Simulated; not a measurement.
`CC[O][InH][CH3]` + `N#[C][SnH3]` → `CC[O][InH2]` + `[CH3][SnH2][C]#N` at 500 K and 1 bar (redistribution).

Gas-phase electronic energies from the program, PBE0-D4/def2-TZVP geometries. CBS: MP2 limit from def2 TZ/QZ plus the TZ coupled-cluster correction, frozen cores. def2 core potentials past Kr. For In, Sn outer-core shells are correlated without core-valence functions, which leaves a few kJ/mol of doubt a bond. Each species was taken in one conformer, which may not be the lowest.

| species | CCSD(T)/CBS energy (Eh) | H − E (kJ/mol) | S (J/(mol·K)) |
| --- | --- | --- | --- |
| `CC[O][InH][CH3]` | -384.55850 | 347.9 | 476.5 |
| `N#[C][SnH3]` | -308.54194 | 106.1 | 334.4 |
| `CC[O][InH2]` | -345.28422 | 258.7 | 413.5 |
| `[CH3][SnH2][C]#N` | -347.81716 | 195.0 | 404.7 |

H − E and S are ideal-gas, rigid-rotor, harmonic terms from PBE0-D4/def2-TZVP, for one conformer and one mirror image of each species. 1 Eh = 2625.50 kJ/mol, R = 8.31446 J/(mol·K).

**Question.** By hand: ΔE, ΔH, ΔS and ΔG.

**Answer.** ΔE = (-345.28422) + (-347.81716) − (-384.55850) − (-308.54194) = -0.00094 Eh = -2.5 kJ/mol. Δ(H − E) = 258.7 + 195.0 − 347.9 − 106.1 = -0.3, so ΔH = -2.8 kJ/mol. ΔS = 413.5 + 404.7 − 476.5 − 334.4 = 7.3 J/(mol·K). ΔG = -2.8 − 500 × (7.3)/1000 = -6.4 kJ/mol.

**Question.** By hand: the equilibrium constant, and the temperature at which ΔG would vanish if ΔH and ΔS stayed fixed.

**Answer.** log₁₀ K = −ΔG/(RT ln 10) = 0.7. ΔH and −TΔS have one sign here, so there is no such temperature. One of them is within its doubt of zero, so this could turn.

TΔS isn't small against ΔH here. A doubt of 5 kJ/mol in ΔE shifts log₁₀ K by 0.5 here. Other conformers and mirror images would add mixing entropy, several J/(mol·K) or more a flexible species. Modes under 60 cm⁻¹, often nearly free rotors, make the harmonic entropy too high. These are equilibria of isolated gas molecules and say nothing of rates. Largest T1 diagnostic: 0.016 (customary marks: 0.02 for closed shells, 0.045 for open ones).

Wall times of runs on species here (6 to 14 atoms): PBE0-D4/def2-TZVP relaxation (4 runs), 11 to 29 s each on 2 threads, plus one NVIDIA H100 GPU for one of the runs; PBE0-D4/def2-TZVP vibrational analysis (4 runs), 46 s to 5.3 min each on 2 threads, plus one NVIDIA H100 GPU for one of the runs. The processor was AMD EPYC 7R13 (where recorded). Some hosts and some GPUs were shared, so the times are rough. The program was a development build.
